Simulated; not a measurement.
## A basis-limit estimate, worked out

An elementary step of CH4Cl2Si, singlet (CH₃ClSi ([CH3][Si][Cl]) + HCl → SiCl₂ + CH₄; bonds formed: Si1–Cl4, C2–H3; bonds broken: Si1–C2, H3–Cl4). “Start” is the structure reached by relaxing down from the saddle towards the reactants; PBE0-D4/def2-TZVP structures. The saddle:

Si1  (-0.179, 1.371, -0.343)
C2  (0.727, -0.424, -0.047)
H3  (-0.455, -0.084, 0.865)
Cl4  (-1.457, 0.648, 1.641)
Cl5  (-1.570, 0.681, -1.764)
H6  (1.122, -0.450, -1.070)
H7  (1.565, -0.335, 0.646)
H8  (0.247, -1.406, 0.071)
(Å)

Computed with an electronic-structure code (basis: def2-TZVPP and def2-QZVPP); correlated methods freeze the cores.

Energies in eV:

| quantity | saddle | start |
| --- | --- | --- |
| Hartree–Fock, triple zeta (X = 3) | -33963.81847 | -33965.01130 |
| Hartree–Fock, quadruple zeta (X = 4) | -33964.80296 | -33965.99504 |
| MP2 correlation, X = 3 | -19.14500 | -18.50454 |
| MP2 correlation, X = 4 | -20.80063 | -20.13901 |
| CCSD(T) correlation, X = 3 | -21.48159 | -20.96707 |

Problem. Work out the barrier at the basis limit: extrapolate Hartree–Fock as E(X) = E∞ + A exp(−7.88 √X) and the MP2 correlation as E(X) = E∞ + B X^−2.97 (the exponents that Neese and Valeev fitted for def2-TZVPP and QZVPP), then add CCSD(T) − MP2 in triple zeta.

Solution. Each step is linear, so take the differences first (saddle − start): Hartree–Fock 1.19283 (X = 3) and 1.19208 (X = 4); MP2 correlation -0.64046 and -0.66162; CCSD(T) correlation -0.51452.
Two points give E∞ = E(4) + w [E(4) − E(3)], with w = 1/(exp(7.88 (2 − √3)) − 1) = 0.1377 for Hartree–Fock and w = 1/((4/3)^2.97 − 1) = 0.7407 for the correlation.
Hartree–Fock: 1.19208 + 0.1377 × (-0.00075) = 1.1920 eV.
MP2 correlation: -0.66162 + 0.7407 × (-0.02116) = -0.6773 eV.
CCSD(T) − MP2: -0.51452 − (-0.64046) = 0.1259 eV.
Sum: 1.1920 + (-0.6773) + 0.1259 = 0.6406 eV, or 14.77 kcal/mol. Plain CCSD(T) in triple zeta gives 0.6783 eV, so the larger basis shifts the result by -0.0377 eV.

The T1 diagnostic stays at or below 0.012. The restricted Hartree–Fock reference is unstable towards an unrestricted one at one or more of these structures.

Labels in which every atom is bracketed show which atoms are joined, not bond orders.

For scale, one of the runs: CCSD(T)/def2-TZVPP, 213 basis functions (an equivalent command: `dft run in.yaml --threads 4`). Time: 53 s of wall clock on 4 CPU threads; the host was shared. Peak host memory: 2.8 GiB.
